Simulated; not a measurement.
**Relative stability**

Two relaxed structures of C$_{2}$H$_{5}$BSi, closed shell (PBE0-D4/def2-TZVP; forces vanish, vibrations not checked).

A:

```xyz
9
angstrom
B 1.6054 -0.6179 -0.5842
C 0.2907 -0.5548 -0.2630
C -1.1391 -0.7703 -0.0111
Si 1.4429 1.0880 0.0458
H 1.6920 1.5377 1.4444
H 1.1870 2.3080 -0.7707
H -1.7669 -0.0845 -0.5880
H -1.4132 -1.7884 -0.3019
H -1.3936 -0.6519 1.0464
```

B:

```xyz
9
angstrom
B 1.5124 0.2416 -1.2278
C 0.3337 -0.0307 -0.3718
C 1.1451 1.0025 -0.0413
Si -1.1987 -0.9154 0.1638
H 1.1928 1.7571 0.7328
H 2.1925 -0.0059 -2.1618
H -2.1925 -0.8519 -0.9377
H -0.8568 -2.3353 0.4324
H -1.7827 -0.3094 1.3893
```

Basis: def2-TZVPP; cores frozen in the correlated methods. B3LYP uses VWN-RPA correlation.

(1) Which structure is lower at CCSD(T), and by how much? (Judge from chemistry; the value comes from the calculation.)

T1 diagnostic: at most 0.015. The restricted Hartree–Fock reference is unstable towards an unrestricted one at one or more of these structures.

Answers

(1) By the calculation: B, by 34.36 kcal/mol (electronic energy, against the other). By their contacts, A is C₂H₅BSi ([CH3][C]1[B][SiH2]1) and B is C₂H₅BSi ([SiH3][C]1[BH][CH]1).

All methods give the same order:

```csv
method,E(B) − E(A) (kcal/mol)
PBE-D4,-31.84
r2SCAN-D4,-35.72
PBE0-D4,-36.08
B3LYP-D4,-38.47
wB97M-V,-39.49
HF,-53.38
MP2,-34.05
CCSD,-37.75
CCSD(T),-34.36
```

Labels in which every atom is bracketed show which atoms are joined, not bond orders.

For scale, one of the runs: CCSD(T)/def2-TZVPP, 205 basis functions, launched by `dft run in.yaml --threads 2 --pin off --events-out ev --progress --plain --max-ram 4352MiB`. The run took 80 s on 2 CPU threads of an Arm Neoverse V1 (shared host), with 2.6 GiB of host memory at its peak.
